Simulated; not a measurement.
Values are calculated unless marked as measured or tabulated.
All-electron atom: the protactinium ion Pa13+ in [Kr] 4d10 4f14 5s2 5p5.75 5d10 6p0.25 (fractional occupations, a model configuration).

Level of theory: scalar-relativistic Kohn-Sham, r2SCAN, spin-polarised, spherical densities, finite nucleus; open shells are filled with parallel spins first (spin-orbit coupling, left out, can overturn this in heavy ions); meta-GGA in the generalised Kohn-Sham scheme; Fermi nuclear charge, rms radius 5.6995 fm (a radial shooting solver on a logarithmic mesh with Libxc functionals).

Energy parts (eV):
total: -738761.04
kinetic: 864105.70
electron-nucleus: -1849795.25
Hartree: 259335.52
exchange-correlation: -12407.01

Orbitals (lengths in bohr, moments of r in powers of bohr):
| orbital | occ. | eigenvalue (eV) | <r^4> | <1/r> |
|---|---|---|---|---|
| 1s up | 1 | -113225.0 | 2.079e-07 | 120.2 |
| 1s down | 1 | -113224.9 | 2.079e-07 | 120.2 |
| 2s up | 1 | -21285.73 | 0.00002861 | 28.35 |
| 2s down | 1 | -21285.70 | 0.00002861 | 28.35 |
| 2p up | 3 | -17791.22 | 0.00002576 | 23.82 |
| 2p down | 3 | -17791.15 | 0.00002576 | 23.82 |
| 3s up | 1 | -5521.216 | 0.001008 | 10.47 |
| 3s down | 1 | -5521.171 | 0.001008 | 10.47 |
| 3p up | 3 | -4544.626 | 0.001193 | 9.191 |
| 3p down | 3 | -4544.568 | 0.001193 | 9.191 |
| 3d up | 5 | -3678.726 | 0.0009225 | 8.529 |
| 3d down | 5 | -3678.661 | 0.0009225 | 8.529 |
| 4s up | 1 | -1555.969 | 0.02044 | 4.561 |
| 4s down | 1 | -1555.858 | 0.02044 | 4.561 |
| 4p up | 3 | -1235.325 | 0.02816 | 4.031 |
| 4p down | 3 | -1235.224 | 0.02815 | 4.031 |
| 4d up | 5 | -905.3330 | 0.03559 | 3.640 |
| 4d down | 5 | -905.2183 | 0.03557 | 3.640 |
| 4f up | 7 | -554.5520 | 0.04173 | 3.294 |
| 4f down | 7 | -554.4215 | 0.04168 | 3.294 |
| 5s up | 1 | -496.4866 | 0.3665 | 2.053 |
| 5s down | 1 | -495.9670 | 0.3668 | 2.053 |
| 5p up | 3 | -396.6400 | 0.5736 | 1.792 |
| 5p down | 2.75 | -396.1488 | 0.5738 | 1.791 |
| 5d up | 5 | -287.0603 | 1.025 | 1.525 |
| 5d down | 5 | -286.5765 | 1.021 | 1.525 |
| 6p up | 0.25 | -182.1570 | 7.881 | 0.9001 |
| 6p down | 0 | -180.8413 | 7.838 | 0.9042 |

The highest occupied level is 6p up at -182.16 eV. The electron density at the nucleus is 6.293e+06 e/bohr^3 (large components only). Summed over all electrons, <r^2> = 18.93 bohr^2, which gives a Langevin (diamagnetic) susceptibility term of -15 x 10^-6 cm^3/mol. The spin density at the nucleus is 3.553 e/bohr^3 (1s -3.823, 2s 1.821, 3s 2.829, 4s 3.443, 5s -0.718).

Run on one thread of a shared host, so times are rough (Arm Neoverse V2): 0.24 s of CPU time, 0.24 s wall, 11 iterations on 2189 mesh points.
